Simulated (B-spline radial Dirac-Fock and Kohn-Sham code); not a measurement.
Method: Dirac-Fock (average of configuration) total-energy differences with a finite nucleus, the Breit interaction including its frequency dependence, and self-energy and vacuum-polarisation corrections. Computed with a B-spline atomic structure program. Free neutral atoms.

**Question.** Order these X-ray lines by photon energy, lowest first.
A. Pu Lβ2
B. Md Lα1
C. U Lγ6
D. La Kα1
E. Np Lγ3
F. Cf Lγ4

**Answer.** B (16736.7 eV), A (17250.9 eV), C (20842.3 eV), E (21341.0 eV), F (25760.2 eV), D (33439.3 eV).
